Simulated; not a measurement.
Relaxation of Ge2H3Si (drawn as [SiH]1=[Ge][GeH2]1). Method: PBE0/def2-TZVP, unrestricted.

Input:
```yaml
crystal:
  periodic: [false, false, false]
  atoms:
    - { symbol: Ge, position_ang: [-0.9983, -0.2196, 0.032] }
    - { symbol: Ge, position_ang: [0.5742, 1.8041, -0.2701] }
    - { symbol: Si, position_ang: [1.2873, -0.2489, 0.0537] }
    - { symbol: H, position_ang: [-1.7103, -0.5349, -1.2851] }
    - { symbol: H, position_ang: [-1.817, -0.0615, 1.3295] }
    - { symbol: H, position_ang: [2.6641, -0.7391, 0.14] }
basis:
  gaussian: { orbitals: def2-TZVP }
hamiltonian:
  xc: pbe0
magnetization:
  spin_polarized: true
  initial_magnetization: 1
relax:
  f_tol: 0.004
  max_steps: 150
  escape_saddle: false
```

Output:

```
[...]
1076 factors; integrals over basis functions are off by at most 4.5e-4 eV
mean field: 1.66 GiB planned
mean field -120943.59832336 eV, -4444.5952598683 hartree, gradient 4.1e-5 eV, S^2 0.758386; 0 other end points of the search recorded, 0 dependent functions left out
the calculation of the forces begins
reference -120943.59835149 eV, -4444.5952609018 hartree; 41, 40 occupied and 110, 111 virtual orbitals, 1076 factors
relax step  11: F+E_penalty+E_count = -120943.59832336 eV  Δ(F+E_penalty+E_count) = -3.477e-3 eV  max|allowed force component| = 7.689e-2 eV/Å  Δτ_max = 0.0461 Å  (50 SCF iters, accepted)
these checks for a lower state are left out or cut short: starts, cluster_reference, orbital_swaps, neighbouring_geometries, increment
integrals: 0.13 GiB planned
1076 factors; integrals over basis functions are off by at most 4.5e-4 eV
mean field: 1.66 GiB planned
mean field -120943.60227700 eV, -4444.5954051617 hartree, gradient 3.7e-5 eV, S^2 0.757652; 0 other end points of the search recorded, 0 dependent functions left out
the calculation of the forces begins
reference -120943.60230518 eV, -4444.5954061973 hartree; 41, 40 occupied and 110, 111 virtual orbitals, 1076 factors
relax step  12: F+E_penalty+E_count = -120943.60227700 eV  Δ(F+E_penalty+E_count) = -3.954e-3 eV  max|allowed force component| = 1.007e-1 eV/Å  Δτ_max = 0.0480 Å  (50 SCF iters, accepted)
these checks for a lower state are left out or cut short: starts, cluster_reference, orbital_swaps, neighbouring_geometries, increment
integrals: 0.13 GiB planned
1076 factors; integrals over basis functions are off by at most 4.2e-4 eV
mean field: 1.66 GiB planned
mean field -120943.57002825 eV, -4444.5942200421 hartree, gradient 2.8e-5 eV, S^2 0.757871; 0 other end points of the search recorded, 0 dependent functions left out
the calculation of the forces begins
reference -120943.57005619 eV, -4444.5942210687 hartree; 41, 40 occupied and 110, 111 virtual orbitals, 1076 factors
relax step  13: F+E_penalty+E_count = -120943.57002825 eV  Δ(F+E_penalty+E_count) = +3.225e-2 eV  max|allowed force component| = 4.996e-1 eV/Å  Δτ_max = 0.1921 Å  (56 SCF iters, rejected (line search))
these checks for a lower state are left out or cut short: starts, cluster_reference, orbital_swaps, neighbouring_geometries, increment
integrals: 0.13 GiB planned
1076 factors; integrals over basis functions are off by at most 4.5e-4 eV
mean field: 1.66 GiB planned
mean field evaluation 160: about -120943.4725 eV, gradient 4.4e0 eV
mean field -120943.60877012 eV, -4444.5956437796 hartree, gradient 2.5e-5 eV, S^2 0.757484; 0 other end points of the search recorded, 0 dependent functions left out
the calculation of the forces begins
reference -120943.60879842 eV, -4444.5956448195 hartree; 41, 40 occupied and 110, 111 virtual orbitals, 1076 factors
relax step  14: F+E_penalty+E_count = -120943.60877012 eV  Δ(F+E_penalty+E_count) = -6.493e-3 eV  max|allowed force component| = 1.228e-1 eV/Å  Δτ_max = 0.0960 Å  (53 SCF iters, accepted)
these checks for a lower state are left out or cut short: starts, cluster_reference, orbital_swaps, neighbouring_geometries, increment
integrals: 0.13 GiB planned
1076 factors; integrals over basis functions are off by at most 4.1e-4 eV
mean field: 1.66 GiB planned
mean field -120943.61164421 eV, -4444.5957494003 hartree, gradient 1.8e-5 eV, S^2 0.757738; 0 other end points of the search recorded, 0 dependent functions left out
the calculation of the forces begins
reference -120943.61167217 eV, -4444.5957504279 hartree; 41, 40 occupied and 110, 111 virtual orbitals, 1076 factors
relax step  15: F+E_penalty+E_count = -120943.61164421 eV  Δ(F+E_penalty+E_count) = -2.874e-3 eV  max|allowed force component| = 2.080e-1 eV/Å  Δτ_max = 0.0940 Å  (54 SCF iters, accepted)
these checks for a lower state are left out or cut short: starts, cluster_reference, orbital_swaps, neighbouring_geometries, increment
integrals: 0.13 GiB planned
1076 factors; integrals over basis functions are off by at most 4.2e-4 eV
mean field: 1.66 GiB planned
mean field -120943.61486652 eV, -4444.5958678181 hartree, gradient 2.4e-5 eV, S^2 0.757532; 0 other end points of the search recorded, 0 dependent functions left out
the calculation of the forces begins
reference -120943.61489466 eV, -4444.5958688522 hartree; 41, 40 occupied and 110, 111 virtual orbitals, 1076 factors
relax step  16: F+E_penalty+E_count = -120943.61486652 eV  Δ(F+E_penalty+E_count) = -3.222e-3 eV  max|allowed force component| = 6.913e-2 eV/Å  Δτ_max = 0.0314 Å  (49 SCF iters, accepted)
these checks for a lower state are left out or cut short: starts, cluster_reference, orbital_swaps, neighbouring_geometries, increment
integrals: 0.13 GiB planned
1076 factors; integrals over basis functions are off by at most 4.3e-4 eV
mean field: 1.66 GiB planned
mean field evaluation 192: about -120943.6150 eV, gradient 1.9e-5 eV
mean field -120943.61496358 eV, -4444.5958713849 hartree, gradient 1.9e-5 eV, S^2 0.757506; 0 other end points of the search recorded, 0 dependent functions left out
the calculation of the forces begins
reference -120943.61499174 eV, -4444.5958724197 hartree; 41, 40 occupied and 110, 111 virtual orbitals, 1076 factors
relax step  17: F+E_penalty+E_count = -120943.61496358 eV  Δ(F+E_penalty+E_count) = -9.706e-5 eV  max|allowed force component| = 4.723e-2 eV/Å  Δτ_max = 0.0268 Å  (54 SCF iters, accepted)
these checks for a lower state are left out or cut short: starts, cluster_reference, orbital_swaps, neighbouring_geometries, increment
integrals: 0.13 GiB planned
1076 factors; integrals over basis functions are off by at most 4.2e-4 eV
mean field: 1.66 GiB planned
mean field -120943.61552866 eV, -4444.5958921512 hartree, gradient 1.7e-5 eV, S^2 0.757426; 0 other end points of the search recorded, 0 dependent functions left out
the calculation of the forces begins
reference -120943.61555678 eV, -4444.5958931848 hartree; 41, 40 occupied and 110, 111 virtual orbitals, 1076 factors
relax step  18: F+E_penalty+E_count = -120943.61552866 eV  Δ(F+E_penalty+E_count) = -5.651e-4 eV  max|allowed force component| = 1.686e-2 eV/Å  Δτ_max = 0.0152 Å  (47 SCF iters, accepted)
these checks for a lower state are left out or cut short: starts, cluster_reference, orbital_swaps, neighbouring_geometries, increment
integrals: 0.13 GiB planned
1076 factors; integrals over basis functions are off by at most 4.2e-4 eV
mean field: 1.66 GiB planned
mean field -120943.61555454 eV, -4444.5958931023 hartree, gradient 2.4e-5 eV, S^2 0.757447; 0 other end points of the search recorded, 0 dependent functions left out
the calculation of the forces begins
reference -120943.61558265 eV, -4444.5958941354 hartree; 41, 40 occupied and 110, 111 virtual orbitals, 1076 factors
relax step  19: F+E_penalty+E_count = -120943.61555454 eV  Δ(F+E_penalty+E_count) = -2.588e-5 eV  max|allowed force component| = 4.616e-3 eV/Å  Δτ_max = 0.0031 Å  (43 SCF iters, accepted)
these checks for a lower state are left out or cut short: starts, cluster_reference, orbital_swaps, neighbouring_geometries, increment
integrals: 0.13 GiB planned
1076 factors; integrals over basis functions are off by at most 4.2e-4 eV
mean field: 1.66 GiB planned
mean field -120943.61556109 eV, -4444.5958933429 hartree, gradient 2.4e-5 eV, S^2 0.757449; 0 other end points of the search recorded, 0 dependent functions left out
the calculation of the forces begins
reference -120943.61558919 eV, -4444.5958943757 hartree; 41, 40 occupied and 110, 111 virtual orbitals, 1076 factors
relax step  20: F+E_penalty+E_count = -120943.61556109 eV  Δ(F+E_penalty+E_count) = -6.549e-6 eV  max|allowed force component| = 2.281e-3 eV/Å  Δτ_max = 0.0019 Å  (41 SCF iters, accepted)
integrals: 0.13 GiB planned
1076 factors; integrals over basis functions are off by at most 4.2e-4 eV
mean field: 1.66 GiB planned
mean field evaluation 224: about -120943.6154 eV, gradient 4.8e-2 eV
mean field -120943.61556109 eV, -4444.5958933429 hartree, gradient 2.4e-5 eV, S^2 0.757449; 5 other end points of the search recorded, 0 dependent functions left out
the calculation of the forces begins
reference -120943.61558919 eV, -4444.5958943757 hartree; 41, 40 occupied and 110, 111 virtual orbitals, 1076 factors
Total energy: -120943.61558919 eV, -4444.5958943757 hartree
Atom 0 at    -0.849875    -0.267162     0.048059 Å, force     0.002281    -0.002095     0.000194 eV/Å
Atom 1 at     0.593991     2.090974    -0.127282 Å, force     0.000236    -0.000006    -0.000047 eV/Å
Atom 2 at     1.378976    -0.021257     0.410478 Å, force    -0.001697     0.000932    -0.000176 eV/Å
Atom 3 at    -1.532102    -0.991736    -1.127712 Å, force    -0.000339     0.000598    -0.000566 eV/Å
Atom 4 at    -1.896375     0.148355     1.091053 Å, force    -0.000460     0.000774     0.000603 eV/Å
Atom 5 at     2.305384    -0.959074    -0.294596 Å, force    -0.000022    -0.000203    -0.000008 eV/Å
Dipole moment:     0.007095    -0.099749    -0.039216 e Å
```

Vibrations at the relaxed geometry, end of the output:

```
mean field -120943.61555446 eV, -4444.5958930993 hartree, gradient 2.6e-6 eV, S^2 0.757456; 0 other end points of the search recorded, 0 dependent functions left out
the calculation of the forces begins
reference -120943.61558257 eV, -4444.5958941325 hartree; 41, 40 occupied and 110, 111 virtual orbitals, 1075 factors
Total energy: -120943.61559485 eV, -4444.5958945837 hartree
Atom 0 at    -0.849874    -0.267162     0.048058 Å, force     0.002384    -0.002078     0.000347 eV/Å
Atom 1 at     0.593991     2.090974    -0.127282 Å, force     0.000192     0.000006    -0.000041 eV/Å
Atom 2 at     1.378976    -0.021257     0.410478 Å, force    -0.001718     0.000912    -0.000225 eV/Å
Atom 3 at    -1.532102    -0.991736    -1.127712 Å, force    -0.000398     0.000602    -0.000616 eV/Å
Atom 4 at    -1.896375     0.148355     1.091053 Å, force    -0.000440     0.000772     0.000521 eV/Å
Atom 5 at     2.305384    -0.959074    -0.294596 Å, force    -0.000019    -0.000214     0.000014 eV/Å
Dipole moment:     0.007097    -0.099752    -0.039216 e Å
Vibrations: 108.98 192.92 336.31 345.74 373.82 423.18 446.96 608.73 846.10 2115.75 2151.02 2166.70 cm⁻¹, zero-point energy 0.627125 eV
```

Outcome: the intended bonds are there; minimum. Another start of this set ends 0.274 eV lower at this level (bonds 1 Ge–Ge, 1 Ge–H, 2 Ge–Si, 2 H–Si; C1). <S²> = 0.76. Bonds are judged by distance (1.2 times the sum of covalent radii, 1.32 for bridging hydrogen, 1.5 where pieces are held stiffly; atoms across a flat four-ring of two O, N, S or halogen bridges, and doubly bridged s-block atoms, are not joined).
